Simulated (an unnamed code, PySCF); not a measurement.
Al2(mu-NH2)2(H)4 (Al2H8N2), SMILES [NH2][AlH2].[NH2][AlH2] (of the two monomers; the molecule is their bridged dimer), neutral, multiplicity 1.

Geometry optimised at B3LYP-D3(BJ)/def2-SVP. The isomer is the one that the SMILES or the coordinates give; other isomers of the formula were not compared.

Vertical ionisation energy (IE) and electron affinity (EA) in eV. Rows of orbital energies are one-electron estimates. Where ΔSCF, EOM or ADC give a negative EA the extra electron is unbound and the value depends on the basis.

```tsv
level	IE	EA
−ε(HOMO), −ε(LUMO), CAM-B3LYP/def2-TZVP (PySCF)	9.41	-0.56
−ε(HOMO), −ε(LUMO), PBE/def2-TZVP (PySCF)	6.70	1.02
ΔSCF, CAM-B3LYP/def2-SVPD (unnamed code), final states of multiplicity 2 and 2	10.35	-0.99
ΔSCF, PBE/def2-SVPD (unnamed code), final states of multiplicity 2 and 2	9.31	-0.69
```

### Question
What vertical singlet–triplet gap does ΔSCF give with CAM-B3LYP/def2-SVPD (unnamed code) and with PBE/def2-SVPD (unnamed code)? (Estimate from the structure and the level; the computed values follow.)

### Answer
6.83 and 5.70 eV (triplet above singlet where positive).
